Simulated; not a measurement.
All-electron atom: neutral nickel in [Ar] 3d7 4s2 4p1 (not the ground configuration).

All-electron calculation, Dirac Kohn-Sham, PBE, spin-unpolarised, spherical densities, finite nucleus; open shells are shared between the two j in proportion to 2j + 1; Fermi nuclear charge, rms radius 3.7757 fm. Program: a radial shooting solver on a logarithmic mesh with Libxc functionals.

Energy parts (eV):
| part | energy |
|---|---|
| total | -41366.356 |
| kinetic | 42036.369 |
| electron-nucleus | -99179.622 |
| Hartree | 17489.005 |
| exchange-correlation | -1712.107 |

Orbitals (lengths in bohr, moments of r in powers of bohr):
1s1/2: occ. 2; eigenvalue (eV) -8218.647; <r^4> 0.00003984; small-component weight 1.02e-02
2s1/2: occ. 2; eigenvalue (eV) -990.7567; <r^4> 0.008722; small-component weight 1.91e-03
2p1/2: occ. 2; eigenvalue (eV) -865.2802; <r^4> 0.006342; small-component weight 1.89e-03
2p3/2: occ. 4; eigenvalue (eV) -847.8047; <r^4> 0.006669; small-component weight 1.86e-03
3s1/2: occ. 2; eigenvalue (eV) -119.3328; <r^4> 0.6311; small-component weight 4.26e-04
3p1/2: occ. 2; eigenvalue (eV) -80.9973; <r^4> 0.8280; small-component weight 3.82e-04
3p3/2: occ. 4; eigenvalue (eV) -78.7483; <r^4> 0.8711; small-component weight 3.75e-04
3d3/2: occ. 2.8; eigenvalue (eV) -16.3656; <r^4> 3.312; small-component weight 2.60e-04
3d5/2: occ. 4.2; eigenvalue (eV) -16.1026; <r^4> 3.400; small-component weight 2.58e-04
4s1/2: occ. 2; eigenvalue (eV) -8.0746; <r^4> 97.11; small-component weight 4.35e-05
4p1/2: occ. 0.333333; eigenvalue (eV) -2.6769; <r^4> 438.2; small-component weight 2.27e-05
4p3/2: occ. 0.666667; eigenvalue (eV) -2.5890; <r^4> 465.7; small-component weight 2.20e-05

The highest occupied level is 4p3/2 at -2.589 eV. The density falls to 0.001 e/bohr^3 at r = 4.57 bohr. Summed over all electrons, <r^2> = 44.25 bohr^2, which gives a Langevin (diamagnetic) susceptibility term of -35 x 10^-6 cm^3/mol.

The calculation behind this took 0.17 s on one thread (processor not recorded).
